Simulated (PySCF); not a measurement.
# Converging AlAt in the basis (PBE0)

PySCF, UKS reference; singlet, unpaired electrons none; De to Al + At without counterpoise correction.

```
                 basis                           relativity  functions  Re (Å)  ωe (cm⁻¹)  De (eV)  μ (D)
              def2-SVP  scalar-relativistic core potentials         44   2.644        293     3.64  -1.63
cc-pV(D+d)Z/cc-pVDZ-PP  scalar-relativistic core potentials         46   2.652        291     3.63  -1.71
             def2-SVPD  scalar-relativistic core potentials         59   2.651        288     3.65  -1.72
```

Q: How does each smaller set differ from the one with most functions, def2-SVPD?

A: def2-SVP: -0.7 pm, +1.7 % in ωe, -0.01 eV in De; cc-pV(D+d)Z/cc-pVDZ-PP: +0.1 pm, +1.0 % in ωe, -0.02 eV in De. All at PBE0; the set with most functions is neither the basis-set limit nor always the best.

A positive dipole means Al(−)At(+). These are scalar-relativistic numbers at best; spin–orbit coupling would shift them, the dissociation energy most.
